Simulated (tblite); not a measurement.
Species: CH₉FGe₂Si.
Atom-mapped SMILES: `[CH3:1][Si:2]([F:3])([GeH3:4])[GeH3:5]` (hydrogens: H6, H7, H8 on C1; H9, H10, H11 on Ge4; H12, H13, H14 on Ge5)

Geometry (GFN2-xTB, Å), atoms numbered from 1 in this order:
```
atom  x, y, z in Å
C1    -0.7866   -1.7830    0.1691
Si2    0.0157   -0.1761    0.7823
F3     0.2479   -0.3866    2.3765
Ge4   -1.4380    1.6498    0.5853
Ge5    2.1518    0.1101   -0.1379
H6    -1.7810   -1.9160    0.5884
H7    -0.8796   -1.7793   -0.9137
H8    -0.1887   -2.6468    0.4485
H9    -2.7608    1.3004   -0.0289
H10   -1.7988    2.3350    1.8656
H11   -0.9232    2.7511   -0.2921
H12    2.1793   -0.0248   -1.6307
H13    3.1737   -0.8777    0.3335
H14    2.7877    1.4433    0.1119
```

All values are computed: GFN2-xTB (tblite) harmonic vibrations without scaling, gas phase. Errors from tens to a few hundred cm⁻¹ against measured bands are possible. Modes of hydrogen on germanium can be 10 to 20 % off. The optimisation stopped once no atom felt more than 0.01 eV/Å.

Lowest wavenumbers of the output (negative numbers stand for imaginary wavenumbers):
```
mode    cm-1
  1     -37.6
  2      36.8
  3      62.8
  4      85.0
  5     112.0
  6     119.5
  7     156.2
  8     175.4
```

Task: Is this structure a minimum?

Result: Not by this Hessian. 1 mode is imaginary beyond 20i (38i cm⁻¹), so at this level the point lies at or near a first-order saddle. The curvature is small, so loose convergence or finite differences may be the whole cause.

Task: Which atoms move in the imaginary mode?

Result: 38i: H13 (Ge–H hydrogen) 34 %, H14 (Ge–H hydrogen) 33 %, H12 (Ge–H hydrogen) 31 %. These are shares of the mass-weighted motion.

Task: What is the remedy?

Result: Step along that mode in both directions, optimise again with tighter thresholds and repeat the frequencies. The zero-point energy of this point (52.4 kcal/mol) counts the 35 real modes alone, and thermal corrections from it aren't those of a minimum.

Hardware: an Arm Neoverse N1 with one thread, shared host with 64 logical CPUs at a one-minute load of 63. Cost: 0.8 s. This covers the Hessian and the dipole derivatives.
